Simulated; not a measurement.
Reaction (redistribution): `CS[SiH2][SiH3]` + `[SiH3][CH2][InH2]` → `CS[SiH]([SiH3])[CH2][InH2]` + SiH₄

Calculated with an electronic-structure code (gas phase, PBE0-D4/def2-TZVP geometries, no zero-point term in ΔE). CBS: MP2 limit from def2 TZ/QZ plus the TZ coupled-cluster correction, frozen cores. This one scheme is used for every species. Functionals use def2-TZVPP. B3LYP here is the variant with VWN-RPA as its local correlation; programs differ in this. def2 core potentials past Kr. For In outer-core shells are correlated without core-valence functions, which leaves a few kJ/mol of doubt a bond. Each species was taken in one conformer, which may not be the lowest. Close contacts that the SMILES don't draw, and that count in the energies: In···S 2.82 Å in `CS[SiH]([SiH3])[CH2][InH2]`.

`CS[SiH2][SiH3]`:

Z-matrix (Å, degrees):
```
C
S 1 1.816
H 1 1.090 2 111.0
H 1 1.090 2 111.0 3 -122.6
H 1 1.090 2 106.8 3 118.7
Si 2 2.128 1 100.1 3 61.3
Si 6 2.338 2 107.2 1 -179.9
H 6 1.491 2 110.5 1 -59.0
H 6 1.491 2 110.5 1 59.2
H 7 1.486 6 110.2 2 -59.9
H 7 1.488 6 109.4 2 -179.7
H 7 1.486 6 110.2 2 60.6
```

`[SiH3][CH2][InH2]`:

Cartesian coordinates in Å:
```
Si 0.703 -1.028 0.825
C -0.004 0.663 0.504
In -0.910 0.838 -1.450
H 1.332 -1.153 2.170
H 1.740 -1.359 -0.193
H -0.364 -2.065 0.725
H 0.793 1.408 0.581
H -0.765 0.886 1.257
H -2.586 0.466 -1.635
H 0.061 1.345 -2.783
```

`CS[SiH]([SiH3])[CH2][InH2]`:

```xyz
17

C    -0.358   -1.478    1.468
S    -1.387   -1.073    0.028
Si   -0.511    0.846   -0.597
Si   -0.405    2.248    1.279
C     1.048    0.396   -1.464
In    0.547   -1.716   -1.928
H    -0.681   -0.894    2.330
H     0.699   -1.298    1.270
H    -0.499   -2.538    1.675
H    -1.550    1.329   -1.548
H     0.607    1.729    2.241
H    -1.720    2.324    1.972
H     0.008    3.616    0.863
H     1.211    0.998   -2.359
H     1.936    0.442   -0.831
H    -0.362   -2.015   -3.359
H     1.419   -2.915   -1.040
```

SiH₄:

```xyz
5

Si    0.000    0.000    0.000
H    -0.963   -0.106   -1.125
H    -0.447   -0.868    1.118
H     0.067    1.409    0.463
H     1.344   -0.435   -0.457
```

```
             level  ΔE (kJ/mol)  difference from CCSD(T)/CBS
         r2SCAN-D4        -44.8                          4.7
           PBE0-D4        -43.9                          5.6
           ωB97X-V        -39.0                         10.5
            r2SCAN        -41.2                          8.3
              PBE0        -32.8                         16.7
             B3LYP        -21.9                         27.6
     HF/def2-TZVPP        -10.1                         39.4
SCS-MP2/def2-TZVPP        -41.1                          8.4
   CCSD/def2-TZVPP        -37.2                         12.3
CCSD(T)/def2-TZVPP        -43.9                          5.6
     HF/def2-QZVPP         -9.2                         40.3
    MP2/def2-QZVPP        -52.6                         -3.1
SCS-MP2/def2-QZVPP        -43.5                          6.0
      HF/CBS(def2)         -9.1                         40.4
     MP2/CBS(def2)        -55.3                         -5.8
    CCSD/CBS(def2)        -42.8                          6.7
       CCSD(T)/CBS        -49.5                            0
```

Largest T1 diagnostic among the species: 0.013.

In def2-TZVPP, CCSD(T) changes the Hartree–Fock value by −33.7 kJ/mol (the triples alone add −6.7 kJ/mol) and MP2 changes it by −39.6 kJ/mol. The D4 term adds −19.4 kJ/mol with B3LYP and −11.2 kJ/mol with PBE0; it sums over pairs of atoms, weighted by their polarisabilities, and B3LYP, whose exchange is more repulsive, gets the larger term.

CCSD(T)/CBS has its own doubt, a few kJ/mol and more with outer-core shells, so smaller differences from it don't rank the levels.

Wall times of runs on species here (5 to 17 atoms): PBE0-D4/def2-TZVPP single point (4 runs), 0.45 to 4.9 s each on 2 to 4 threads, plus one NVIDIA H100 GPU for one of the runs; r2SCAN-D4/def2-TZVPP single point (4 runs), 1.2 to 8.5 s each on 2 to 4 threads, plus one NVIDIA H100 GPU for one of the runs; CCSD(T)/def2-QZVPP single point, 12 s on 2 threads; MP2/def2-QZVPP single point (3 runs), 9.5 to 29 s each on 2 to 4 threads, plus one NVIDIA H100 GPU for one of the runs; CCSD(T)/def2-TZVPP single point (4 runs), 1 s to 2.7 min each on 2 to 4 threads, plus one NVIDIA H100 GPU for one of the runs; PBE0-D4/def2-TZVP vibrational analysis (2 runs), 9 s to 3.3 min each on 2 threads. They ran on AMD EPYC 7R13 or Arm Neoverse V1 (where recorded). Some hosts and some GPUs were shared with other jobs. The program was a development build.
